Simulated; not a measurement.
Lr2+, 101 electrons, occupied as [Rn] 5f14 7p1 (not the ground configuration). Method: scalar-relativistic Kohn-Sham, r2SCAN, spin-polarised, spherical densities, finite nucleus; open shells are filled with parallel spins first (spin-orbit coupling, left out, can overturn this in heavy ions); meta-GGA in the generalised Kohn-Sham scheme; Fermi nuclear charge, rms radius 5.95 fm (estimated from 0.836 A^(1/3) + 0.57 fm); computed with a radial shooting solver on a logarithmic mesh with Libxc functionals.

Unscreened Slater integrals over Kohn-Sham orbitals (eV). They are taken over the spin-up orbitals.

integral,value
"F0(7p,7p)",6.1685
"F2(7p,7p)",3.4803
"F0(7p,5f)",7.8910
"F2(7p,5f)",1.1987
"G2(7p,5f)",0.30588
"G4(7p,5f)",0.27213
"F0(7p,6p)",7.6613
"F2(7p,6p)",1.8384
"G0(7p,6p)",0.31974
"G2(7p,6p)",0.44214
"F0(7p,6s)",7.8071
"G1(7p,6s)",0.58388
"F0(5f,5f)",25.263
"F2(5f,5f)",12.514
"F4(5f,5f)",8.1814
"F6(5f,5f)",6.0142
"F0(5f,6p)",19.002
"F2(5f,6p)",8.0162
"G2(5f,6p)",4.8494
"G4(5f,6p)",3.6270
"F0(5f,6s)",22.373
"G3(5f,6s)",6.6027
"F0(6p,6p)",16.506
"F2(6p,6p)",9.0312
"F0(6p,6s)",18.189
"G1(6p,6s)",10.984
"F0(6s,6s)",20.811

Derived for the open shells (J is the average intra-shell exchange parameter used in DFT+U). 7p: J = F2/5 = 0.6961 eV.

Time and hardware: the run behind this needed 0.34 s of wall time on one thread (processor not recorded).
